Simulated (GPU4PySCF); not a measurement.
Ga2(mu-OMe)2(Me)4 (C₆H₁₈Ga₂O₂), SMILES C[O][Ga]([CH3])[CH3].C[O][Ga]([CH3])[CH3] (of the two monomers; the molecule is their bridged dimer), neutral, multiplicity 1. Atoms are numbered in the order given.

```xyz
28

Ga     0.0000     0.0000     1.4717
Ga     0.0000     0.0000    -1.4717
O     -0.9372     0.8953     0.0000
C     -1.1129     2.3014     0.0000
H     -1.6778     2.6042     0.8864
H     -1.6778     2.6042    -0.8864
H     -0.1528     2.8283     0.0000
C      1.1984     1.3149     2.3109
H      1.8627     0.8351     3.0340
H      1.8202     1.8026     1.5560
H      0.6385     2.0890     2.8428
C     -1.1984    -1.3149     2.3109
H     -0.6385    -2.0890     2.8428
H     -1.8627    -0.8351     3.0340
H     -1.8202    -1.8026     1.5560
O      0.9372    -0.8953     0.0000
C      1.1129    -2.3014     0.0000
H      1.6778    -2.6042    -0.8864
H      0.1528    -2.8283     0.0000
H      1.6778    -2.6042     0.8864
C      1.1984     1.3149    -2.3109
H      1.8627     0.8351    -3.0340
H      0.6385     2.0890    -2.8428
H      1.8202     1.8026    -1.5560
C     -1.1984    -1.3149    -2.3109
H     -0.6385    -2.0890    -2.8428
H     -1.8202    -1.8026    -1.5560
H     -1.8627    -0.8351    -3.0340
```

Geometry optimised at ωB97X-D3(BJ)/def2-TZVP. The isomer is the one that the SMILES or the coordinates give; other isomers of the formula were not compared. The values are those of a single conformer.

Computed with GPU4PySCF with PBE/def2-TZVPD.

Atomic charges (e):

```
atom  meta-Löwdin    IAO   MBIS
----  -----------  -----  -----
Ga1          0.71   0.88   1.32
Ga2          0.71   0.88   1.32
O3          -0.49  -0.53  -0.64
C4          -0.14  -0.22  -0.08
H5           0.11   0.15   0.09
H6           0.11   0.15   0.09
H7           0.11   0.13   0.10
C8          -0.59  -0.75  -1.15
H9           0.13   0.16   0.24
H10          0.12   0.15   0.24
H11          0.12   0.15   0.23
C12         -0.59  -0.75  -1.15
H13          0.12   0.15   0.23
H14          0.13   0.16   0.24
H15          0.12   0.15   0.24
O16         -0.49  -0.53  -0.64
C17         -0.14  -0.22  -0.08
H18          0.11   0.15   0.09
H19          0.11   0.13   0.10
H20          0.11   0.15   0.09
C21         -0.59  -0.75  -1.15
H22          0.13   0.16   0.24
H23          0.12   0.15   0.23
H24          0.12   0.15   0.24
C25         -0.59  -0.75  -1.15
H26          0.12   0.15   0.23
H27          0.12   0.15   0.24
H28          0.13   0.16   0.24
```
